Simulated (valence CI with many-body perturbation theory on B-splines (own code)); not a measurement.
# Missing levels of Bh⁸⁴⁺

Calculated by valence CI with perturbative core correlation (CI+MBPT): five valence electrons over a frozen Dirac-Fock core [Ar], radial functions for each j: 7 s, 7 p, 8 d, 6 f, 4 g, 1 h, with the one-electron correlation potential Σ1, the two-electron term Σ2, the three-electron term Σ3, Breit, model QED; selected CI, second order for the rest, scaled by the run's own slope (own B-spline code, finite nucleus).

The last digits are not significant, and no measured levels were compared; by estimate large intervals hold to a few tenths of a per cent, small ones and those within an open d or f shell to about a per cent. Excitations out of the core, of the other parity, are not computed and may begin above about 415 eV (a cautious bound); beyond it only levels of the ground parity were kept, without lifetimes. Only levels of the ground parity were solved; by the run's estimate the other parity begins above the list, which can be wrong where configurations are misplaced.

| Level | E (eV) |
| --- | --- |
| (3d3/2^4 3d5/2) J=5/2 | 0.00 |
| (3d3/2^3 3d5/2^2) J=5/2 [a] | ? |
| (3d3/2^3 3d5/2^2) J=11/2 | 396.91 |
| (3d3/2^3 3d5/2^2) J=7/2 [a] | 398.29 |
| (3d3/2^3 3d5/2^2) J=3/2 [a] | 403.88 |
| (3d3/2^3 3d5/2^2) J=9/2 | 408.99 |
| (3d3/2^3 3d5/2^2) J=5/2 [b] | ? |
| (3d3/2^3 3d5/2^2) J=7/2 [b] | 423.38 |
| (3d3/2^3 3d5/2^2) J=1/2 | 428.62 |
| (3d3/2^3 3d5/2^2) J=3/2 [b] | 458.14 |
| (3d3/2^2 3d5/2^3) J=5/2 [a] | ? |
| (3d3/2^2 3d5/2^3) J=11/2 | 790.65 |
| (3d3/2^2 3d5/2^3) J=7/2 [a] | 793.55 |
| (3d3/2^2 3d5/2^3) J=9/2 [a] | 795.14 |
| (3d3/2^2 3d5/2^3) J=13/2 | 795.73 |
| (3d3/2^2 3d5/2^3) J=1/2 | ? |
| (3d3/2^2 3d5/2^3) J=5/2 [b] | ? |
| (3d3/2^2 3d5/2^3) J=3/2 [a] | ? |
| (3d3/2^2 3d5/2^3) J=9/2 [b] | 816.05 |
| (3d3/2^2 3d5/2^3) J=7/2 [b] | 819.41 |

Levels are named by their leading jj configuration (3d3/2^4 stands for four electrons in 3d with j = 3/2), which in mixed levels can hold well under half, so a name can repeat and another be missing. Letters in brackets count levels of one name in rising energy.

Task: The levels stand in rising order. What does the calculation give for the missing energies?

Result: (3d3/2^3 3d5/2^2) J=5/2 [a] 382.84; (3d3/2^3 3d5/2^2) J=5/2 [b] 417.32; (3d3/2^2 3d5/2^3) J=5/2 [a] 780.22; (3d3/2^2 3d5/2^3) J=1/2 808.21; (3d3/2^2 3d5/2^3) J=5/2 [b] 809.09; (3d3/2^2 3d5/2^3) J=3/2 [a] 809.44.

Cost: the calculation behind this took 36 s on one thread of Intel Xeon at 2.3 GHz. The host was shared, so the time is rough.
